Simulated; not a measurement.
Values are calculated unless marked as measured or tabulated.
Task: The mean radii <r> (bohr) of the occupied orbitals of an atom or ion are listed with their occupations. Level of theory: scalar-relativistic Kohn-Sham, PBE, spin-polarised, spherical densities, finite nucleus; Fermi nuclear charge, rms radius of each element as measured or else 0.836 A^(1/3) + 0.57 fm (a radial shooting solver on a logarithmic mesh with Libxc functionals).

orbital  occ.      <r>
1s          2  0.01143
2s          2  0.04790
2p          6  0.04633
3s          2   0.1241
3p          6   0.1312
3d         10   0.1201
4s          2   0.2658
4p          6   0.2917
4d         10   0.3012
4f         14   0.2897
5s          2   0.5354
5p          6   0.6104
5d         10   0.7020
6s          2    1.173
6p          6    1.502
5f         14   0.9891
7s          2    3.182

Name the element and its charge. Open shells, if any, are filled with parallel spins first.

Result: Z = 103, lawrencium, charge +1: Lr+ in [Rn] 5f14 7s2. The 1s radius gives Z: for a bare nucleus <r> = (2 gamma + 1)/(2Z) with gamma = sqrt(1 - (Z/c)^2), 0.01126 bohr for Z = 103, and screening makes it slightly larger (0.01143 here). The occupations add up to 102, and the charge is Z minus that.

The run behind this took 0.34 s of wall time on one thread (processor not recorded).
